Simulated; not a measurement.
The numbers below are computed, except where a source is named.
All-electron atom: Re32+ in [Kr] 4d7 (the NIST ground configuration).

Code: a radial shooting solver on a logarithmic mesh with Libxc functionals. Model: scalar-relativistic Kohn-Sham, PBE, spin-unpolarised, spherical densities, point nucleus.

Energy parts (eV):
part                       energy
total                  -439510.28
kinetic                 487413.44
electron-nucleus      -1032538.66
Hartree                 113260.05
exchange-correlation     -7645.11

Orbitals (lengths in bohr, moments of r in powers of bohr):
orbital  occ.  eigenvalue (eV)      <r^2>      <r>
1s          2        -72895.30  0.0004477  0.01803
2s          2        -13660.14   0.006875  0.07622
2p          6        -12076.08   0.005710  0.06836
3s          2        -4100.017    0.04403   0.1963
3p          6        -3632.298    0.04469   0.1964
3d         10        -3108.044    0.03688   0.1777
4s          2        -1702.887     0.1883   0.4094
4p          6        -1535.099     0.2038   0.4246
4d          7        -1333.040     0.2097   0.4283
5s          0        -917.5222     0.5954   0.7309
5p          0        -845.7760     0.6519   0.7634

The highest occupied level is 4d at -1333.0 eV. For comparison, the ionisation energy in NIST's Atomic Spectra Database is 1349 eV (theoretical). In exact Kohn-Sham theory the highest level is minus the ionisation energy, but local and semilocal functionals leave it too shallow, through self-interaction and a potential that decays too fast; potentials with the right tail come closer.

Beside tabulated values, note that spin-unpolarised runs miss the spin-polarisation part of the exchange energy of open shells.

Run time: the calculation behind this took 0.12 s (wall time) on one thread (processor not recorded).
